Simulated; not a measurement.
Program: an electronic-structure code.

input.yaml

```yaml
crystal:
  periodic: [false, false, false]
  atoms:
    - { symbol: Si, position_ang: [-1.45688, -0.040812, -0.893785] }
    - { symbol: H, position_ang: [-1.869375, 0.985856, 0.11822] }
    - { symbol: F, position_ang: [-0.509845, -1.263529, -0.19578] }
    - { symbol: F, position_ang: [-2.884739, -0.914849, -1.012577] }
    - { symbol: H, position_ang: [-1.179049, 0.2079, -2.341461] }
    - { symbol: H, position_ang: [0.964533, 0.682129, 0.062603] }
    - { symbol: F, position_ang: [0.354532, 1.059606, -0.767784] }
    - { symbol: H, position_ang: [1.412755, 0.378073, 2.011081] }
    - { symbol: "N", position_ang: [1.564266, -0.002637, 1.067851] }
    - { symbol: H, position_ang: [2.567342, -0.202782, 0.963231] }
    - { symbol: H, position_ang: [1.036361, -0.888855, 0.988398] }
basis:
  gaussian: { orbitals: cc-pVDZ }
hamiltonian:
  xc: pbe
  dispersion: d4
neb:
  order_check: false
  images: 7
  f_tol: 0.05
  max_iterations: 8
  final_atoms:
    - { symbol: Si, position_ang: [-1.18781515, -0.21550342, -1.42944274] }
    - { symbol: H, position_ang: [-1.02463129, 0.67614253, 1.88436268] }
    - { symbol: F, position_ang: [-0.51014591, -1.4991587, -0.66314403] }
    - { symbol: F, position_ang: [-2.52374417, 0.23225089, -0.59663897] }
    - { symbol: H, position_ang: [-1.52398683, -0.56196922, -2.83347317] }
    - { symbol: H, position_ang: [1.65981998, 0.65057527, 0.19622334] }
    - { symbol: F, position_ang: [-0.11144208, 1.02273184, -1.37865408] }
    - { symbol: H, position_ang: [-0.29069349, 0.51128062, 1.71313986] }
    - { symbol: "N", position_ang: [2.09179012, -0.11026361, 0.7421248] }
    - { symbol: H, position_ang: [1.9934645, 0.18650609, 1.72477062] }
    - { symbol: H, position_ang: [7.42728534, 5.1075077, 6.64072868] }
  initial_path: idpp
```

Run as:

```bash
$ dft run input.yaml --threads 2 --pin off --max-ram 3072MiB --backend cpu --events-out ev --progress --plain --runs-dir out
```

Task: Is this a sound run?

Result: One atom of the last end point was typed 6 Å (or 6 cell lengths) along each axis away from where it belongs. The program accepted the input, but its numbers aren't properties of this system. The run was cut off at its time limit.

```
NEB end point (image 0): max|allowed force component| = 1.379e-2 eV/Å (the criterion of neb.relax_end_points is 1.000e-2)
WARN: NEB end point (image 8): max|allowed force component| = 7.784e-1 eV/Å (the criterion of neb.relax_end_points is 1.000e-2). That is over neb.f_tol: it is no minimum, so the barrier can be far off. Relax it first
NEB iter   1: max|band force component| = 5.325e0 eV/Å  barrier→ = 11.7129 eV  barrier← = 4.9951 eV  Δτ_max = 0.2000 Å  (1200 SCF iters)
NEB iter   2: max|band force component| = 4.837e0 eV/Å  barrier→ = 10.0109 eV  barrier← = 3.2931 eV  Δτ_max = 0.2000 Å  (574 SCF iters)
NEB iter   3: max|band force component| = 4.260e0 eV/Å  barrier→ = 8.5819 eV  barrier← = 1.8641 eV  Δτ_max = 0.2000 Å  (530 SCF iters)
Error: SIGTERM received: run cancelled behind 586 evaluations of the mean field
```

The PBE-D4/cc-pVDZ path search behind this (11 atoms in its input) was stopped at its time limit after 90 s of wall time on 2 threads of Arm Neoverse V1, with a peak memory of 0.21 GiB. The host was shared, and the program was a development build.
